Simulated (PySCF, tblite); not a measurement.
Isomers of C5H5ClP2S, one GFN2-xTB conformer each. Single-point energies are computed at PBE0/pcSseg-1 (PySCF, gas phase, no added dispersion term), electronic only.

```tsv
SMILES	GFN2-xTB relative energy (kJ/mol)
CSc1cpc(Cl)cp1	0.0
CSc1ccpc(Cl)p1	9.8
```

Conformers: `[CH3:1][S:2][c:3]1[cH:4][p:5][c:6]([Cl:7])[cH:8][p:9]1` with C1–S2–C3–C4 180°; `[CH3:1][S:2][c:3]1[cH:4][cH:5][p:6][c:7]([Cl:8])[p:9]1` with C1–S2–C3–C4 180°.

Question: What does PBE0/pcSseg-1 give for the same structures?

Answer: 
| SMILES | PBE0/pcSseg-1 E (Eh) | PBE0/pcSseg-1 (kJ/mol) | GFN2-xTB (kJ/mol) | point group |
| --- | --- | --- | --- | --- |
| CSc1cpc(Cl)cp1 | -1733.73912 | 0.0 | 0.0 | Cs |
| CSc1ccpc(Cl)p1 | -1733.73894 | 0.5 | 9.8 | Cs |

Both levels put the same isomer lowest. Neighbours about 10 kJ/mol apart or less (CSc1cpc(Cl)cp1 and CSc1ccpc(Cl)p1) can change places with a better method, another conformer or zero-point energy.

Question: Which frontier levels, dipoles and rotational constants go with these structures?

Answer: 
```tsv
SMILES	HOMO (eV, PBE0/pcSseg-1)	LUMO (eV)	dipole (D)	A, B, C (MHz)
CSc1cpc(Cl)cp1	-6.54	-2.67	2.63	2241, 472.3, 391.0
CSc1ccpc(Cl)p1	-6.54	-2.23	2.72	1545, 590.7, 428.4
```

Question: What happens when harmonic zero-point energies from GFN2-xTB frequencies are added?

Answer: 
```tsv
SMILES	ZPE (kJ/mol)	electronic (kJ/mol)	with ZPE (kJ/mol)
CSc1cpc(Cl)cp1	221.2	0.0	0.0
CSc1ccpc(Cl)p1	221.9	0.5	1.2
```

The zero-point energies span 0.7 kJ/mol. The order is unchanged.

Wall time of the runs with 14 atoms in the input, where recorded: PBE0/pcSseg-1 NMR shielding in PySCF (2 runs), 41 s to 1.7 min each. They ran on one thread of Arm Neoverse V1 (where recorded). Each time covers all that its run computed. Some hosts were shared with other jobs.
